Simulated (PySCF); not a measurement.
B3LYP has the VWN-RPA correlation part, as in Gaussian. 

Method: B3LYP-D3(BJ)/def2-TZVP // B3LYP-D3(BJ)/def2-SVP (PySCF).

```python
import json, numpy as np
from pyscf import gto, dft
from fastk import lowrank_exchange
atoms = """
O     -1.962507    -2.120761    -0.209665
C     -1.521029    -0.843502    -0.092761
C     -2.467523     0.162931    -0.016964
C     -2.069944     1.512027     0.105668
C     -0.735576     1.856904     0.152622
C      0.263250     0.849771     0.077409
C      1.650277     1.163626     0.122314
C      2.611214     0.178819     0.048569
C      2.228459    -1.179096    -0.074680
C      0.892863    -1.519068    -0.121198
C     -0.123796    -0.528044    -0.047614
H     -1.213601    -2.727162    -0.253001
H     -3.522547    -0.113240    -0.054331
H     -2.838253     2.286770     0.163483
H     -0.429184     2.900865     0.247561
H      1.941729     2.212750     0.217489
H      3.671013     0.441504     0.084838
H      2.992686    -1.957272    -0.132899
H      0.632468    -2.577823    -0.216840
"""
def scf(charge, spin, dm0=None):
    mol = gto.M(atom=atoms, basis='def2-tzvp', ecp={}, charge=charge, spin=spin, verbose=4, max_memory=5040)
    mf = dft.KS(mol, xc='b3lyp').density_fit(auxbasis="def2-universal-jkfit")
    mf.disp = 'd3bj'
    mf.grids.level = 3
    mf.conv_tol = 1e-8
    mf.max_cycle = 60
    mf.kernel(dm0)
    if not mf.converged:
        mf = mf.newton().run(mf.mo_coeff, mf.mo_occ).undo_soscf()
    return mf
mf = scf(0, 0)
lowrank_exchange(mf)  # same exchange matrices as the stock routine, built faster for response steps
e, occ = np.ravel(mf.mo_energy), np.ravel(mf.mo_occ)
ev = 27.211386245988
occupied, empty = np.sort(e[occ > 0]) * ev, np.sort(e[occ == 0]) * ev
print("highest occupied levels (eV):", np.round(occupied[-6:], 3))
print("lowest empty levels (eV):", np.round(empty[:6], 3))
res = dict(converged=bool(mf.converged), energy=mf.e_tot, dispersion=float(mf.get_dispersion()) if mf.do_disp() else 0.0, nlc=bool(mf.do_nlc()), nao=mf.mol.nao, cycles=mf.cycles,
           occupied=occupied[-8:].tolist(), empty=empty[:8].tolist(), dipole=mf.dip_moment().tolist(), s2=float(mf.spin_square()[0]),
           mulliken=mf.mulliken_pop(verbose=3)[1].tolist(), meta_lowdin=mf.mulliken_meta(verbose=3)[1].tolist())
mf.grids = dft.gen_grid.Grids(mf.mol).set(level=1).build()  # coarser grid for the response steps
for singlet, n in ((True, 6), (False, 3)):
    td = mf.TDA(); td.singlet = singlet; td.nstates = n; td.conv_tol = 1e-4; td.kernel(); td.analyze(verbose=3)
    res["singlets" if singlet else "triplets"] = dict(e=(td.e * ev).tolist(), converged=np.ravel(td.converged).tolist(), f=td.oscillator_strength().tolist() if singlet else None)
dm = mf.make_rdm1()
res["vertical"] = []
for charge, spin in [(1, 1)]:
    ion = scf(charge, spin, np.array([dm / 2, dm / 2]) if dm.ndim == 2 else dm.sum(0))
    res["vertical"].append(dict(charge=charge, spin=spin, energy=ion.e_tot, converged=bool(ion.converged), s2=float(ion.spin_square()[0]), homo=float(np.ravel(ion.mo_energy)[np.ravel(ion.mo_occ) > 0].max() * ev)))
json.dump(res, open("result.json", "w"))
```

Output (fastk is a local helper that only speeds up exchange builds; the second block of atomic charges is the meta-Löwdin one):

```
nuclear repulsion = 550.410512160174
number of shells = 153
number of NR pGTOs = 570
number of NR cGTOs = 389
basis = def2-tzvp
ecp = {}

******** <class 'pyscf.df.df_jk.DFRKS'> ********
method = DFRKS
initial guess = minao
damping factor = 0
level_shift factor = 0
DIIS = <class 'pyscf.scf.diis.CDIIS'>
diis_start_cycle = 1
diis_space = 8
diis_damp = 0
SCF conv_tol = 1e-08
SCF conv_tol_grad = None
SCF max_cycles = 60
direct_scf = False
XC library pyscf.dft.libxc version 7.1.2
    S. Lehtola, C. Steigemann, M. J. T. Oliveira, and M. A. L. Marques,  SoftwareX 7, 1–5 (2018)
XC functionals = b3lyp
    P. J. Stephens, F. J. Devlin, C. F. Chabalowski, and M. J. Frisch,  J. Phys. Chem. 98, 11623 (1994)
radial grids:
    Treutler-Ahlrichs [JCP 102, 346 (1995); DOI:10.1063/1.469408] (M4) radial grids

becke partition: Becke, JCP 88, 2547 (1988); DOI:10.1063/1.454033
grids dens level: 3
symmetrized grids: False
small_rho_cutoff = 0
Initial guess from minao.
tot grids = 233728
******** <class 'pyscf.df.df.DF'> ********
auxbasis = def2-universal-jkfit
Calc dispersion correction with DFTD3.
Parameters: xc=b3lyp, version=d3bj, atm=False
init E= -463.160960142884
  HOMO = -0.252814708404649  LUMO = -0.119559149781573  gap/eV = 3.62607
cycle= 1 E= -461.21098650615  delta_E= 1.95  |g|= 0.738  |ddm|= 4.78
  HOMO = -0.148335920175303  LUMO = -0.00594074550928525  gap/eV = 3.87477
cycle= 2 E= -461.113695252697  delta_E= 0.0973  |g|= 1.04  |ddm|= 5.18
  HOMO = -0.204273392049089  LUMO = -0.041691757699315  gap/eV = 4.42407
cycle= 3 E= -461.319514793151  delta_E= -0.206  |g|= 0.148  |ddm|= 4.18
  HOMO = -0.217064996452425  LUMO = -0.0546749445882817  gap/eV = 4.41886
cycle= 4 E= -461.323505739333  delta_E= -0.00399  |g|= 0.0628  |ddm|= 0.218
  HOMO = -0.213260596189198  LUMO = -0.0513387804173817  gap/eV = 4.40612
cycle= 5 E= -461.324413180634  delta_E= -0.000907  |g|= 0.024  |ddm|= 0.0885
  HOMO = -0.212812953612271  LUMO = -0.0504625278852231  gap/eV = 4.41778
cycle= 6 E= -461.32455934211  delta_E= -0.000146  |g|= 0.00679  |ddm|= 0.0405
  HOMO = -0.212854900182979  LUMO = -0.0505648553797649  gap/eV = 4.41614
cycle= 7 E= -461.324569977758  delta_E= -1.06e-05  |g|= 0.0022  |ddm|= 0.0128
  HOMO = -0.212903366326042  LUMO = -0.0505942804492712  gap/eV = 4.41666
cycle= 8 E= -461.324571109366  delta_E= -1.13e-06  |g|= 0.000465  |ddm|= 0.00348
  HOMO = -0.212912912702333  LUMO = -0.0505949695748846  gap/eV = 4.41690
cycle= 9 E= -461.324571149212  delta_E= -3.98e-08  |g|= 0.000271  |ddm|= 0.000608
  HOMO = -0.212903304873858  LUMO = -0.0505905768070214  gap/eV = 4.41675
cycle= 10 E= -461.324571168473  delta_E= -1.93e-08  |g|= 4.48e-05  |ddm|= 0.000241
  HOMO = -0.212905384206032  LUMO = -0.0505907843448838  gap/eV = 4.41681
cycle= 11 E= -461.324571168851  delta_E= -3.78e-10  |g|= 2.39e-05  |ddm|= 6.91e-05
  HOMO = -0.212903909813946  LUMO = -0.0505907476864671  gap/eV = 4.41677
Extra cycle  E= -461.324571168524  delta_E= 3.27e-10  |g|= 4.27e-05  |ddm|= 0.00011
converged SCF energy = -461.324571168524
highest occupied levels (eV): [-9.503 -9.36  -8.956 -7.625 -6.955 -5.793]
lowest empty levels (eV): [-1.377 -0.716  0.516  0.537  1.329  1.718]
Calc dispersion correction with DFTD3.
Parameters: xc=b3lyp, version=d3bj, atm=False
Dipole moment(X, Y, Z, Debye):  1.33827, -0.32618, -0.01129
 ** Mulliken atomic charges  **
charge of    0O =     -0.38106
charge of    1C =      0.22627
charge of    2C =     -0.21179
charge of    3C =     -0.07370
charge of    4C =     -0.20746
charge of    5C =      0.12763
charge of    6C =     -0.16586
charge of    7C =     -0.10433
charge of    8C =     -0.13873
charge of    9C =     -0.18963
charge of   10C =      0.10137
charge of   11H =      0.30573
charge of   12H =      0.11059
charge of   13H =      0.10889
charge of   14H =      0.09986
charge of   15H =      0.10486
charge of   16H =      0.11107
charge of   17H =      0.11151
charge of   18H =      0.06479
 ** Mulliken atomic charges  **
charge of    0O =     -0.46078
charge of    1C =      0.22351
charge of    2C =     -0.16543
charge of    3C =     -0.10426
charge of    4C =     -0.14478
charge of    5C =      0.01907
charge of    6C =     -0.11050
charge of    7C =     -0.11845
charge of    8C =     -0.11736
charge of    9C =     -0.12847
charge of   10C =     -0.03962
charge of   11H =      0.34397
charge of   12H =      0.12471
charge of   13H =      0.11867
charge of   14H =      0.11231
charge of   15H =      0.11524
charge of   16H =      0.11796
charge of   17H =      0.11770
charge of   18H =      0.09651
tot grids = 76760

******** <class 'pyscf.tdscf.rks.TDA'> for <class 'pyscf.df.df_jk.DFRKS'> ********
nstates = 6 singlet
deg_eia_thresh = 1.000e-03
wfnsym = None
conv_tol = 0.0001
eigh lindep = 1e-12
eigh level_shift = 0
eigh max_cycle = 100

Excitation energies (eV)
[4.11262593 4.3059218  5.45144132 5.54253233 5.79304314 6.25719767]

** Singlet excitation energies and oscillator strengths **
Excited State   1:      4.11263 eV    301.47 nm  f=0.0712
Excited State   2:      4.30592 eV    287.94 nm  f=0.0199
Excited State   3:      5.45144 eV    227.43 nm  f=0.0004
Excited State   4:      5.54253 eV    223.70 nm  f=0.0116
Excited State   5:      5.79304 eV    214.02 nm  f=0.4903
Excited State   6:      6.25720 eV    198.15 nm  f=0.0060

******** <class 'pyscf.tdscf.rks.TDA'> for <class 'pyscf.df.df_jk.DFRKS'> ********
nstates = 3 triplet
deg_eia_thresh = 1.000e-03
wfnsym = None
conv_tol = 0.0001
eigh lindep = 1e-12
eigh level_shift = 0
eigh max_cycle = 100

Excitation energies (eV)
[2.82068481 3.70218287 4.1955969 ]

** Triplet excitation energies and oscillator strengths **
Excited State   1:      2.82068 eV    439.55 nm  f=0.0000
Excited State   2:      3.70218 eV    334.89 nm  f=0.0000
Excited State   3:      4.19560 eV    295.51 nm  f=0.0000

nuclear repulsion = 550.410512160174
number of shells = 153
number of NR pGTOs = 570
number of NR cGTOs = 389
basis = def2-tzvp
ecp = {}

******** <class 'pyscf.df.df_jk.DFUKS'> ********
method = DFUKS
initial guess = minao
damping factor = 0
level_shift factor = 0
DIIS = <class 'pyscf.scf.diis.CDIIS'>
diis_start_cycle = 1
diis_space = 8
diis_damp = 0
SCF conv_tol = 1e-08
SCF conv_tol_grad = None
SCF max_cycles = 60
direct_scf = False
number electrons alpha = 38  beta = 37
XC library pyscf.dft.libxc version 7.1.2
    S. Lehtola, C. Steigemann, M. J. T. Oliveira, and M. A. L. Marques,  SoftwareX 7, 1–5 (2018)
XC functionals = b3lyp
    P. J. Stephens, F. J. Devlin, C. F. Chabalowski, and M. J. Frisch,  J. Phys. Chem. 98, 11623 (1994)
radial grids:
    Treutler-Ahlrichs [JCP 102, 346 (1995); DOI:10.1063/1.469408] (M4) radial grids

becke partition: Becke, JCP 88, 2547 (1988); DOI:10.1063/1.454033
grids dens level: 3
symmetrized grids: False
small_rho_cutoff = 0
tot grids = 233728
******** <class 'pyscf.df.df.DF'> ********
auxbasis = def2-universal-jkfit
Calc dispersion correction with DFTD3.
Parameters: xc=b3lyp, version=d3bj, atm=False
init E= -461.324571168524
  alpha nocc = 38  HOMO = -0.212906588633611  LUMO = -0.0505905133598183
  beta  nocc = 37  HOMO = -0.255599654071016  LUMO = -0.212906588633608

WARN: HOMO -0.212906588633611 >= LUMO -0.212906588633608

cycle= 1 E= -461.020171004208  delta_E= 0.304  |g|= 0.188  |ddm|= 0.487
  alpha nocc = 38  HOMO = -0.447561099264934  LUMO = -0.259148708973772
  beta  nocc = 37  HOMO = -0.462900825595781  LUMO = -0.394310919167548
  HOMO = -0.447561099265  LUMO = -0.394310919168  gap/eV = 1.44901
cycle= 2 E= -461.004087278734  delta_E= 0.0161  |g|= 0.266  |ddm|= 1.02
  alpha nocc = 38  HOMO = -0.415674777526895  LUMO = -0.229475225660298
  beta  nocc = 37  HOMO = -0.439808305542737  LUMO = -0.355035471959596
  HOMO = -0.415674777527  LUMO = -0.35503547196  gap/eV = 1.65008
cycle= 3 E= -461.040905623256  delta_E= -0.0368  |g|= 0.0846  |ddm|= 0.336
  alpha nocc = 38  HOMO = -0.411458187615072  LUMO = -0.220795254106978
  beta  nocc = 37  HOMO = -0.433518608972704  LUMO = -0.3500161275499
  HOMO = -0.411458187615  LUMO = -0.35001612755  gap/eV = 1.67192
cycle= 4 E= -461.045050314562  delta_E= -0.00414  |g|= 0.0146  |ddm|= 0.0792
  alpha nocc = 38  HOMO = -0.410750969383091  LUMO = -0.218919781616091
  beta  nocc = 37  HOMO = -0.432587631033333  LUMO = -0.346560940626521
  HOMO = -0.410750969383  LUMO = -0.346560940627  gap/eV = 1.74670
cycle= 5 E= -461.045201271984  delta_E= -0.000151  |g|= 0.00975  |ddm|= 0.0301
  alpha nocc = 38  HOMO = -0.41087685845029  LUMO = -0.218467774542191
  beta  nocc = 37  HOMO = -0.432678310165448  LUMO = -0.346127474991331
  HOMO = -0.41087685845  LUMO = -0.346127474991  gap/eV = 1.76192
cycle= 6 E= -461.045251047767  delta_E= -4.98e-05  |g|= 0.00434  |ddm|= 0.0142
  alpha nocc = 38  HOMO = -0.411389986154489  LUMO = -0.218535446370577
  beta  nocc = 37  HOMO = -0.433192189229569  LUMO = -0.346010634438969
  HOMO = -0.411389986154  LUMO = -0.346010634439  gap/eV = 1.77906
cycle= 7 E= -461.04526723579  delta_E= -1.62e-05  |g|= 0.0023  |ddm|= 0.00686
  alpha nocc = 38  HOMO = -0.411537014370921  LUMO = -0.218499836923705
  beta  nocc = 37  HOMO = -0.433228963729038  LUMO = -0.345927104005519
  HOMO = -0.411537014371  LUMO = -0.345927104006  gap/eV = 1.78534
cycle= 8 E= -461.04527133728  delta_E= -4.1e-06  |g|= 0.00118  |ddm|= 0.00362
  alpha nocc = 38  HOMO = -0.41159508814286  LUMO = -0.218471299843827
  beta  nocc = 37  HOMO = -0.433311658341217  LUMO = -0.345901925014541
  HOMO = -0.411595088143  LUMO = -0.345901925015  gap/eV = 1.78760
cycle= 9 E= -461.045272766243  delta_E= -1.43e-06  |g|= 0.000487  |ddm|= 0.00186
  alpha nocc = 38  HOMO = -0.411593422420971  LUMO = -0.218471942933469
  beta  nocc = 37  HOMO = -0.433333054773431  LUMO = -0.345886983851109
  HOMO = -0.411593422421  LUMO = -0.345886983851  gap/eV = 1.78796
cycle= 10 E= -461.045273054111  delta_E= -2.88e-07  |g|= 0.000351  |ddm|= 0.000885
  alpha nocc = 38  HOMO = -0.411577609574543  LUMO = -0.218455486092523
  beta  nocc = 37  HOMO = -0.43330650528947  LUMO = -0.345874073304042
  HOMO = -0.411577609575  LUMO = -0.345874073304  gap/eV = 1.78788
cycle= 11 E= -461.045273195514  delta_E= -1.41e-07  |g|= 0.000178  |ddm|= 0.000582
  alpha nocc = 38  HOMO = -0.411602195636458  LUMO = -0.218479113661036
  beta  nocc = 37  HOMO = -0.4333255277542  LUMO = -0.345900165631459
  HOMO = -0.411602195636  LUMO = -0.345900165631  gap/eV = 1.78784
cycle= 12 E= -461.04527324767  delta_E= -5.22e-08  |g|= 9.41e-05  |ddm|= 0.000452
  alpha nocc = 38  HOMO = -0.411592484481581  LUMO = -0.218468768487583
  beta  nocc = 37  HOMO = -0.433313722754651  LUMO = -0.345892222102371
  HOMO = -0.411592484482  LUMO = -0.345892222102  gap/eV = 1.78780
cycle= 13 E= -461.04527325382  delta_E= -6.15e-09  |g|= 9.27e-05  |ddm|= 0.000275
  alpha nocc = 38  HOMO = -0.411587782928418  LUMO = -0.218474335072273
  beta  nocc = 37  HOMO = -0.433313394015781  LUMO = -0.345885026890759
  HOMO = -0.411587782928  LUMO = -0.345885026891  gap/eV = 1.78786
Extra cycle  E= -461.04527323573  delta_E= 1.81e-08  |g|= 0.000204  |ddm|= 0.000316
converged SCF energy = -461.04527323573  <S^2> = 0.76163893  2S+1 = 2.0116053
```

Cost: roughly 19 core-minutes.
